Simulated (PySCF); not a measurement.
C$_{2}$H$_{7}$MgNO, singlet, at a GFN2-xTB geometry (such geometries of metal compounds can be far from the true shape).

The PySCF input:
```python
from pyscf import gto, scf, dft, solvent

mol = gto.Mole()
mol.atom = '''
    Mg    0.28127382    0.64091694   -1.04204100
    O     1.84991306    0.96613139   -0.41869814
    H     2.71250343    1.35780111   -0.49743233
    N    -0.91319110   -0.40873840    0.07165394
    C    -1.21366878    0.24860502    1.31424671
    C    -0.40578288   -1.73163651    0.31435016
    H    -1.97766872   -0.33173794    1.84794564
    H    -0.33959216    0.34001289    1.97916562
    H    -1.60741060    1.24656560    1.11269086
    H     0.50879236   -1.73949642    0.92914514
    H    -1.16930472   -2.31315135    0.84745737
    H    -0.19286223   -2.22069064   -0.63805393
'''
mol.basis = '6-31g'
mol.verbose = 4
mol.build()

mf = dft.RKS(mol)
mf.xc = 'm062x'
mf = mf.PCM()
mf.with_solvent.method = 'IEF-PCM'
mf.with_solvent.eps = 35.688
mf.with_solvent.r_probe = 0.5
mf.kernel()
```

What is the computed Mulliken (on the basis functions themselves) charges in atom order (M062X/6-31G, IEF-PCM(acetonitrile) run with PySCF)?

Mg1 1.19, O2 -1.02, H3 0.38, N4 -0.78, C5 -0.26, C6 -0.26, H7 0.12, H8 0.12, H9 0.14, H10 0.12, H11 0.12, H12 0.14

What is the computed HOMO energy (M062X/6-31G, IEF-PCM(acetonitrile))?

-6.01 eV

What is the computed dipole moment (M062X/6-31G, IEF-PCM(acetonitrile))?

5.63 D
